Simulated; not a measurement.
The numbers below are computed, except where a source is named.
Species: Mc0.25+. Configuration: [Rn] 5f14 6d10 7s(up 1, down 0.75) 7p3 (fractional occupations, a model configuration).

Level of theory: non-relativistic Kohn-Sham, BLYP, spin-polarised, spherical densities, point nucleus; open shells are filled with parallel spins first (spin-orbit coupling, left out, can overturn this in heavy ions); relativity is left out, which matters for an element this heavy (a radial shooting solver on a logarithmic mesh with Libxc functionals).

Energy parts (eV):
| part | energy |
|---|---|
| total | -1186158.00 |
| kinetic | 1186004.98 |
| electron-nucleus | -2808682.86 |
| Hartree | 453577.37 |
| exchange-correlation | -17057.49 |

Orbitals (lengths in bohr, moments of r in powers of bohr; r(max) is where P^2 peaks):
| orbital | occ. | eigenvalue (eV) | <1/r> | <r^2> | r(max) | <r> |
|---|---|---|---|---|---|---|
| 1s up | 1 | -159679.9 | 114.4 | 0.0002302 | 0.008725 | 0.01313 |
| 1s down | 1 | -159679.9 | 114.4 | 0.0002302 | 0.008725 | 0.01313 |
| 2s up | 1 | -28996.06 | 27.39 | 0.003478 | 0.04693 | 0.05451 |
| 2s down | 1 | -28996.05 | 27.39 | 0.003478 | 0.04693 | 0.05451 |
| 2p up | 3 | -28257.35 | 27.45 | 0.002539 | 0.03622 | 0.04585 |
| 2p down | 3 | -28257.33 | 27.45 | 0.002539 | 0.03622 | 0.04585 |
| 3s up | 1 | -7894.805 | 11.00 | 0.02027 | 0.1251 | 0.1335 |
| 3s down | 1 | -7894.792 | 11.00 | 0.02027 | 0.1251 | 0.1335 |
| 3p up | 3 | -7515.183 | 10.98 | 0.01830 | 0.1167 | 0.1259 |
| 3p down | 3 | -7515.167 | 10.98 | 0.01830 | 0.1167 | 0.1259 |
| 3d up | 5 | -6804.844 | 10.96 | 0.01357 | 0.09015 | 0.1082 |
| 3d down | 5 | -6804.829 | 10.96 | 0.01357 | 0.09015 | 0.1082 |
| 4s up | 1 | -2271.847 | 5.202 | 0.08450 | 0.2654 | 0.2743 |
| 4s down | 1 | -2271.825 | 5.202 | 0.08450 | 0.2654 | 0.2743 |
| 4p up | 3 | -2083.122 | 5.139 | 0.08302 | 0.2607 | 0.2710 |
| 4p down | 3 | -2083.099 | 5.139 | 0.08302 | 0.2607 | 0.2710 |
| 4d up | 5 | -1727.773 | 5.020 | 0.07835 | 0.2465 | 0.2616 |
| 4d down | 5 | -1727.750 | 5.020 | 0.07835 | 0.2465 | 0.2616 |
| 4f up | 7 | -1226.139 | 4.851 | 0.06595 | 0.2011 | 0.2398 |
| 4f down | 7 | -1226.119 | 4.851 | 0.06595 | 0.2011 | 0.2398 |
| 5s up | 1 | -580.0622 | 2.593 | 0.3151 | 0.5156 | 0.5316 |
| 5s down | 1 | -580.0216 | 2.593 | 0.3151 | 0.5157 | 0.5316 |
| 5p up | 3 | -496.0514 | 2.514 | 0.3295 | 0.5224 | 0.5426 |
| 5p down | 3 | -496.0087 | 2.514 | 0.3295 | 0.5224 | 0.5426 |
| 5d up | 5 | -342.5310 | 2.347 | 0.3644 | 0.5359 | 0.5681 |
| 5d down | 5 | -342.4830 | 2.347 | 0.3643 | 0.5359 | 0.5680 |
| 5f up | 7 | -143.3763 | 2.040 | 0.4582 | 0.5613 | 0.6308 |
| 5f down | 7 | -143.3146 | 2.040 | 0.4581 | 0.5613 | 0.6307 |
| 6s up | 1 | -106.5712 | 1.208 | 1.311 | 1.020 | 1.086 |
| 6s down | 1 | -106.4565 | 1.208 | 1.310 | 1.020 | 1.086 |
| 6p up | 3 | -77.2457 | 1.119 | 1.514 | 1.075 | 1.165 |
| 6p down | 3 | -77.1228 | 1.120 | 1.511 | 1.075 | 1.164 |
| 6d up | 5 | -29.8589 | 0.9050 | 2.308 | 1.237 | 1.425 |
| 6d down | 5 | -29.6048 | 0.9097 | 2.273 | 1.236 | 1.416 |
| 7s up | 1 | -12.1988 | 0.4616 | 8.166 | 2.372 | 2.700 |
| 7s down | 0.75 | -10.8925 | 0.4650 | 8.189 | 2.342 | 2.697 |
| 7p up | 3 | -6.4108 | 0.3793 | 12.09 | 2.777 | 3.267 |
| 7p down | 0 | -5.1133 | 0.3712 | 13.02 | 2.771 | 3.371 |

The highest occupied level is 7p up at -6.411 eV. Spin moment in Bohr magnetons: 3.25.

The run behind this took 0.22 s of wall time on one thread (processor not recorded).
